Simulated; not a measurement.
Reactions of dimethylacetamide (`CC(=O)N(C)C`).

Calculated with an electronic-structure code (gas phase, PBE0-D4/def2-TZVP geometries, no zero-point term in ΔE). CCSD(T)/CBS adds triple-zeta CCSD(T) − MP2 to the extrapolated MP2 energy (def2 sets, frozen cores). This one scheme is used for every species, atoms too. Functionals use def2-TZVPP. B3LYP here is the variant with VWN-RPA as its local correlation; programs differ in this. Open shells (•) are unrestricted, without spin–orbit coupling. Spin–orbit coupling would lower the free atoms: a little for C, O. Bonds to As, Ga, Se are less sure, by a few kJ/mol each and by 10 to 20 or more in all where they break to atoms, as the def2 sets lack core-valence functions. Scalar relativity is left out up to krypton. One conformer a species, not always the lowest.

```csv
reaction,B2PLYP (kJ/mol),B3LYP-D4 (kJ/mol),HF/CBS(def2) (kJ/mol),CCSD/CBS(def2) (kJ/mol)
`CC(=O)N(C)C` → 4 C• + 9 H• + N• + O•,5999,6069,4361,5945
`CC(=O)N(C)C` + `CCC` → `CCCC(=O)N(C)C` + CH₄,-5,-7,0,-8
`CC(=O)N(C)C` → `C[C]=O`• + `C[N]C`•,376,375,261,388
`CC(=O)N(C)C` + `BN` → `BNC(C)=O` + `CNC`,46,49,26,42
`CC(=O)N(C)C` + `OB(Cl)Cl` → `COB(Cl)Cl` + `CNC(C)=O`,17,17,7,21
`CC(=O)N(C)C` → `[CH2]` (triplet) + `CNC(C)=O`,396,400,252,394
`CC(=O)N(C)C` + `C1[SiH2][AsH]1` → `C[As]1C[SiH2]1` + `CN(C)C=O`,0,1,7,3
`CC(=O)N(C)C` + `[F][Ga]([F])[SeH]` → `C[Se][Ga]([F])[F]` + `CN(C)C=O`,15,14,20,19
`CC(=O)N(C)C` + H₂ → `CN(C)C=O` + CH₄,-64,-59,-75,-58
`CC(=O)N(C)C` → `CN(C)C=O` + `[CH2]` (triplet),435,439,299,437
```

**Question.** Give the CCSD(T)/CBS values in the same order. (Estimate.)

**Answer.** Computed: 6039, -9, 400, 46, 22, 407, 2, 18, -54, 449 kJ/mol.

Largest T1 diagnostic: 0.019, for `C[C]=O`•.

Wall times of runs on species here (2 to 21 atoms): PBE0-D4/def2-TZVPP single point (19 runs), 0.05 to 11 s each on 2 to 4 threads, plus one NVIDIA H100 GPU for 2 of the runs; PBE0-D4/def2-TZVP vibrational analysis (15 runs), 0.15 s to 5.4 min each on 2 to 4 threads, plus one NVIDIA H100 GPU for one of the runs. They ran on various AMD EPYC, Arm Neoverse and Intel Xeon processors (where recorded). Some hosts and some GPUs were shared with other jobs. The program was a development build.
